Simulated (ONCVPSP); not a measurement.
## Pseudopotential generation for iron (Fe): ONCV, PBE, scalar-relativistic.

The input file (ONCVPSP 4.0.1):

```
# ATOM AND REFERENCE CONFIGURATION
# atsym  z   nc   nv     iexc    psfile
  Fe 26.00    5    1        4      upf
#
#   n    l    f
    1    0    2.00
    2    0    2.00
    2    1    6.00
    3    0    2.00
    3    1    6.00
    3    2    6.00
#
# PSEUDOPOTENTIAL AND OPTIMIZATION
# lmax
    2
#
#   l,   rc,      ep,       ncon, nbas, qcut
    0    1.10    0.14    5    8    5.20
    1    1.20    0.03    5    9    6.40
    2    1.25    0.00    5   10   12.50
#
# LOCAL POTENTIAL
# lloc, lpopt,  rc(5),   dvloc0
    4    5    1.05    6.00
#
# VANDERBILT-KLEINMAN-BYLANDER PROJECTORs
# l, nproj, debl
    0    2    3.10
    1    2    0.50
    2    2    0.80
#
# MODEL CORE CHARGE
# icmod, fcfact, rcfact
    3    5.75    1.50
#
# LOG DERIVATIVE ANALYSIS
# epsh1, epsh2, depsh
   -2.00    5.00    0.02
#
# OUTPUT GRID
# rlmax, drl
    6.00    0.01
#
# TEST CONFIGURATIONS
# ncnf
    4
# nvcnf
#   n    l    f
    2
    3    2    6.00
    4    0    2.00
#
    2
    3    2    6.00
    4    0    1.00
#
    1
    3    2    5.00
#
    2
    3    2    6.50
    4    0    1.50
#
```

Command:

```bash
oncvpsp.x < Fe.dat > Fe.out
```

The program printed (shortened: citation, most of the input echo, consistency checks and plot data are left out):

```
ONCVPSP  (Optimized Norm-Conservinng Vanderbilt PSeudopotential)
scalar-relativistic version 4.0.1

#   n    l    f        energy (Ha)
    1    0    2.00    -2.5789188E+02
    2    0    2.00    -3.0793135E+01
    2    1    6.00    -2.6337898E+01
    3    0    2.00    -4.1332575E+00
    3    1    6.00    -2.8853370E+00
    3    2    6.00    -9.4508788E-01

Reference configufation results
  iterations    23
  all-electron total energy (Ha)   -1.27153351D+03

Begin loop to  construct optimized pseudo wave functions
and semi-local pseudopoentials for all angular momenta

   Wellstate for l =  0  n =  5
     eigenvalue =   0.1400
     asymptotic potential =   0.6400
     half-point radius =  3.6974

   Wellstate for l =  0  n =  6
     eigenvalue =   3.2400
     asymptotic potential =   3.7400
     half-point radius =  2.6336

Calculating optimized projector #   1

 for l=   0

    Fraction of norm inside rc  0.023716
    Optimizing pswf for qcut=   5.19 a_B^-1,  ecut=  13.48 Ha

optimize: ERROR ps0norm > uunorm, code will stop
```

The run stopped because the continuity conditions at rc already need more norm inside rc than the all-electron wave has, so norm conservation cannot be met.

The run took about 0.4 s on one core of a shared server CPU.
